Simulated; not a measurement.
Program: an electronic-structure code. Geometries: PBE0-D4/def2-TZVP. ΔE: electronic, gas phase. CCSD(T)/CBS adds triple-zeta CCSD(T) − MP2 to the extrapolated MP2 energy (def2 sets, frozen cores). This one scheme is used for every species. DFT in def2-TZVPP. Scalar relativity is left out up to krypton. Each species was taken in one conformer, which may not be the lowest.

`C=C=[CH][ZnH]` + `NCF` → `FC[NH][ZnH]` + `C=C=C`  (ligand exchange at a Zn–C bond)

```tsv
species	r2SCAN-D4 energy (Eh)
`C=C=[CH][ZnH]`	-1896.00098
`NCF`	-195.09361
`FC[NH][ZnH]`	-1974.47027
`C=C=C`	-116.62615
```

(1) Work out ΔE.

Largest T1 diagnostic among the species: 0.015.

Results:

(1) ΔE = (-1974.47027) + (-116.62615) − (-1896.00098) − (-195.09361) = -0.00183 Eh = -4.8 kJ/mol. CCSD(T)/CBS gives -9.8 kJ/mol.

Wall-clock times of runs on species here: PBE0-D4/def2-TZVP vibrational analysis (3 runs), 21 s to 2.4 min each. They ran on 2 to 4 threads of various AMD EPYC and Arm Neoverse processors. Shared hosts; development build.
